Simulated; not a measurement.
Reactions of CH₅FSSiZn (`C[SiH2][S][Zn][F]`).

Gas-phase electronic energies from the program, PBE0-D4/def2-TZVP geometries. CCSD(T)/CBS adds triple-zeta CCSD(T) − MP2 to the extrapolated MP2 energy (def2 sets, frozen cores). This one scheme is used for every species. Functionals use def2-TZVPP. For Ga outer-core shells are correlated without core-valence functions, which leaves a few kJ/mol of doubt a bond. Scalar relativity is left out up to krypton. One conformer a species, not always the lowest.

| reaction | CCSD(T)/CBS(def2) (kcal/mol) |
| --- | --- |
| `C[SiH2][S][Zn][F]` → `C[S][Zn][F]` + `[SiH2]` | 88.7 |
| `C[SiH2][S][Zn][F]` + `C[SiH2][GaH2]` → `C[SiH2][Zn][F]` + `C[SiH2][S][GaH2]` | -8.3 |
| `C[SiH2][S][Zn][F]` + `CS[SiH](C)Cl` → `C[SiH2]S[SiH](C)Cl` + `C[S][Zn][F]` | ? |
| `C[SiH2][S][Zn][F]` + `CCC1CO1` → `[F][Zn][CH]1CO1` + `CCS[SiH2]C` | 36.3 |
| `C[SiH2][S][Zn][F]` + `C=CCCl` → `[F][Zn][CH2]Cl` + `C=CS[SiH2]C` | 31.9 |
| `C[SiH2][S][Zn][F]` + `CC(C)O[SiH2]Cl` → `CC(C)[O][Zn][F]` + `C[SiH2]S[SiH2]Cl` | ? |
| `C[SiH2][S][Zn][F]` + `CC=N` → `C[SiH2]C=N` + `C[S][Zn][F]` | 30.5 |

Question: Fill in the missing values. (Best estimate.)

Answer: the program gave: `C[SiH2][S][Zn][F]` + `CS[SiH](C)Cl` → `C[SiH2]S[SiH](C)Cl` + `C[S][Zn][F]`: +3.1 kcal/mol; `C[SiH2][S][Zn][F]` + `CC(C)O[SiH2]Cl` → `CC(C)[O][Zn][F]` + `C[SiH2]S[SiH2]Cl`: +26.4 kcal/mol.

Largest T1 diagnostic: 0.016, for `CC(C)[O][Zn][F]`.

Wall-clock times of runs on species here: PBE0-D4/def2-TZVP vibrational analysis (15 runs), 0.9 s to 4.3 min each. They ran on 2 to 4 threads of various AMD EPYC, Arm Neoverse and Intel Xeon processors (where recorded), plus one NVIDIA H100 GPU for one of the runs. Some shared hosts and GPUs; development build.
